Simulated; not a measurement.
Values are calculated unless marked as measured or tabulated.
Exchange energies: the exact (Fock) value of the Kohn-Sham orbitals and density-functional approximations, as 100 (|E| - |E exact|)/|E exact|, negative where the magnitude is too small. Species: Yb+ [Xe] 4f14 6s1; Se+ [Ar] 3d10 4s2 4p3. Level of theory: non-relativistic Kohn-Sham, LDA (Slater exchange, Perdew-Wang correlation), spin-polarised, spherical densities, point nucleus (a radial shooting solver on a logarithmic mesh with Libxc functionals). Every spin shell is full or empty, so the densities are truly spherical. Functionals are evaluated on that one density, not self-consistently.

[
 {"functional": "exact (hartree)", "Yb+": "-275.625", "Se+": "-85.1421"},
 {"functional": "LDA", "Yb+": "-3.79", "Se+": "-5.57"},
 {"functional": "B88", "Yb+": "+0.35", "Se+": "+0.16"},
 {"functional": "PBEsol", "Yb+": "-1.63", "Se+": "-2.48"},
 {"functional": "revPBE", "Yb+": "+0.02", "Se+": "-0.13"},
 {"functional": "PW91", "Yb+": "+0.33", "Se+": "+0.11"},
 {"functional": "PW86", "Yb+": "-0.05", "Se+": "+0.16"},
 {"functional": "WC", "Yb+": "-0.39", "Se+": "-0.90"},
 {"functional": "SOGGA", "Yb+": "-1.64", "Se+": "-2.50"},
 {"functional": "G96", "Yb+": "+0.73", "Se+": "+0.41"},
 {"functional": "EV93", "Yb+": "-0.19", "Se+": "+0.14"},
 {"functional": "SCAN", "Yb+": "+0.29", "Se+": "+0.31"},
 {"functional": "r2SCAN", "Yb+": "+0.05", "Se+": "+0.04"},
 {"functional": "MS2", "Yb+": "-0.40", "Se+": "-0.34"},
 {"functional": "Tao-Mo", "Yb+": "-0.57", "Se+": "-0.57"},
 {"functional": "TASK", "Yb+": "-1.77", "Se+": "-2.42"}
]

Of two timed runs behind this, the shorter took 0.26 s of wall time and the longer 0.43 s, on one thread (processor not recorded).
